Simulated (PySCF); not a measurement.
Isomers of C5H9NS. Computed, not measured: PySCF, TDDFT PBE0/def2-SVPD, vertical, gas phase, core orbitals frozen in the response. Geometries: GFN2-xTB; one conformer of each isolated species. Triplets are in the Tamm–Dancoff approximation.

A. `C/N=C/C=C\SC`
B. `C=NC[C@@H]1C[C@@H]1S`
C. `C=C(/C=N\C)SC`
D. `NC(=S)CC1CC1`

Lowest singlet levels (six at most, fewer where fewer were computed) with oscillator strengths:

1. 364 nm (f 0.000); 241 nm (f 0.177); 221 nm (f 0.111); 203 nm (f 0.003); 199 nm (f 0.022); 197 nm (f 0.024); T1 3.07 eV
2. 331 nm (f 0.000); 285 nm (f 0.167); 218 nm (f 0.001); 206 nm (f 0.169 summed over 2 states) [of 6 roots; the last level is left out, as the window may have cut its degenerate partner]; T1 2.83 eV
3. 295 nm (f 0.021); 271 nm (f 0.024); 222 nm (f 0.037); 219 nm (f 0.025); 206 nm (f 0.013); 205 nm (f 0.015); T1 3.33 eV
4. 255 nm (f 0.001); 247 nm (f 0.000); 213 nm (f 0.001); 198 nm (f 0.045); 189 nm (f 0.021); 185 nm (f 0.021); T1 4.06 eV

Problem. Match each spectrum to its molecule.

Solution. 1 = D, 2 = A, 3 = C, 4 = B.
- A: S1 at 3.74 eV, HOMO-1→LUMO (99%); Löwdin shares by element: HOMO sulfur 37%, carbon 34% or more, nitrogen 11% (atoms not listed hold the other 18%); LUMO carbon 39% or more, nitrogen 20%, sulfur 14% (atoms not listed hold the other 28%); HOMO -6.11 and LUMO -1.10 eV.
- B: S1 at 4.86 eV, HOMO-1→LUMO (84%), HOMO→LUMO (11%); Löwdin shares by element: HOMO sulfur 71%, carbon 15% or more, hydrogen 6% or more; LUMO carbon 38% or more, nitrogen 36%, hydrogen 16% or more; HOMO -6.52 and LUMO -0.59 eV.
- C: S1 at 4.20 eV, HOMO→LUMO (67%), HOMO-1→LUMO (29%); Löwdin shares by element: HOMO sulfur 50%, carbon 35% or more; LUMO carbon 55% or more, nitrogen 20% (atoms not listed hold the other 25%); HOMO -6.47 and LUMO -1.09 eV.
- D: S1 at 3.41 eV, HOMO→LUMO (99%); S1 has the pattern of n→π* at C=S; HOMO -6.01 and LUMO -0.91 eV.

Time and hardware: 4 timed runs behind this (TDDFT PBE0/def2-SVPD; inputs of 16 atoms) took 30 to 73 s of wall time each, on one thread of various AMD EPYC and Arm Neoverse processors (where recorded). Some hosts were shared with other jobs, which can slow a run.
